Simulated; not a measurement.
`[CH3][Al]([Cl])[Cl]` + `C[SiH2]C(=N)N` → `C[SiH2][Al]([CH3])[Cl]` + `N=C(N)Cl`  (formal exchange of groups at the Al–Cl bond)

Program: an electronic-structure code. Geometries: PBE0-D4/def2-TZVP. ΔE: electronic, gas phase. CCSD(T)/CBS adds triple-zeta CCSD(T) − MP2 to the extrapolated MP2 energy (def2 sets, frozen cores). DFT in def2-TZVPP. B3LYP here is the variant with VWN-RPA as its local correlation; programs differ in this. Each species was taken in one conformer, which may not be the lowest.

`[CH3][Al]([Cl])[Cl]`:

Z-matrix (Å, degrees):
```
C
Al 1 1.928
H 1 1.091 2 111.8
H 1 1.094 2 110.4 3 121.0
H 1 1.094 2 110.4 3 -121.0
Cl 2 2.090 1 121.2 3 -179.9
Cl 2 2.090 1 122.3 3 0.1
```

`C[SiH2]C(=N)N`:

```xyz
13

C    -0.822    0.099   -1.921
Si   -0.930   -0.371   -0.126
C     0.737   -0.045    0.726
N     1.766   -0.217   -0.012
N     0.732    0.268    2.058
H    -1.723   -0.194   -2.464
H    -0.683    1.177   -2.030
H     0.043   -0.399   -2.364
H    -1.260   -1.811    0.052
H    -1.978    0.413    0.597
H     2.641   -0.067    0.497
H    -0.115    0.606    2.480
H     1.593    0.541    2.506
```

`C[SiH2][Al]([CH3])[Cl]`:

Cartesian coordinates in Å:
```
C -0.372 0.053 2.148
Si -1.054 0.952 0.640
Al -0.036 0.242 -1.474
C 1.363 -1.093 -1.692
Cl -0.771 1.188 -3.216
H 0.703 0.217 2.248
H -0.540 -1.024 2.071
H -0.855 0.406 3.062
H -0.849 2.422 0.806
H -2.531 0.743 0.564
H 1.673 -1.207 -2.732
H 1.023 -2.069 -1.328
H 2.244 -0.830 -1.097
```

`N=C(N)Cl`:

Cartesian coordinates in Å:
```
N 0.246 1.271 -0.537
C -0.173 0.225 0.011
N 0.587 -0.868 0.267
Cl -1.828 -0.001 0.601
H -0.451 2.002 -0.592
H 1.488 -0.884 -0.183
H 0.130 -1.745 0.434
```

```json
{"level": "PBE-D4", "ΔE (eV)": "1.68"}
{"level": "r2SCAN-D4", "ΔE (eV)": "1.87"}
{"level": "B3LYP-D4", "ΔE (eV)": "1.91"}
{"level": "ωB97X-V", "ΔE (eV)": "1.92"}
{"level": "MP2/def2-TZVPP", "ΔE (eV)": "2.04"}
{"level": "SCS-MP2/def2-TZVPP", "ΔE (eV)": "2.02"}
{"level": "CCSD/def2-TZVPP", "ΔE (eV)": "2.00"}
{"level": "HF/def2-QZVPP", "ΔE (eV)": "2.15"}
```

Problem. What does CCSD(T)/CBS give? (Estimate.)

Solution. Computed: +2.00 eV. The listed levels differ from it by -0.32, -0.13, -0.09, -0.08, 0.04, 0.02, 0.00, 0.15 eV.

Largest T1 diagnostic among the species: 0.013.

From PBE to PBE0 (25 % exact exchange), in def2-TZVPP and without D4, ΔE moves by +0.11 eV. In def2-TZVPP, CCSD(T) changes the Hartree–Fock value by −0.17 eV (the triples alone add −0.04 eV) and MP2 changes it by −0.10 eV.

CCSD(T)/CBS has its own doubt, a few kJ/mol and more with outer-core shells, so smaller differences from it don't rank the levels.

Wall-clock times of runs on species here (7 to 13 atoms): PBE-D4/def2-TZVPP single point (4 runs), 1.4 to 2.8 s each; r2SCAN-D4/def2-TZVPP single point (4 runs), 2.6 to 5 s each; B3LYP-D4/def2-TZVPP single point (4 runs), 2.3 to 5.5 s each; MP2/def2-QZVPP single point (4 runs), 7.5 to 29 s each; PBE0-D4/def2-TZVP relaxation (4 runs), 8.5 to 44 s each; CCSD(T)/def2-TZVPP single point (4 runs), 26 s to 3.7 min each. They ran on 2 to 4 threads of various AMD EPYC, Arm Neoverse and Intel Xeon processors. The hosts were shared, so the times are rough. The program was a development build.
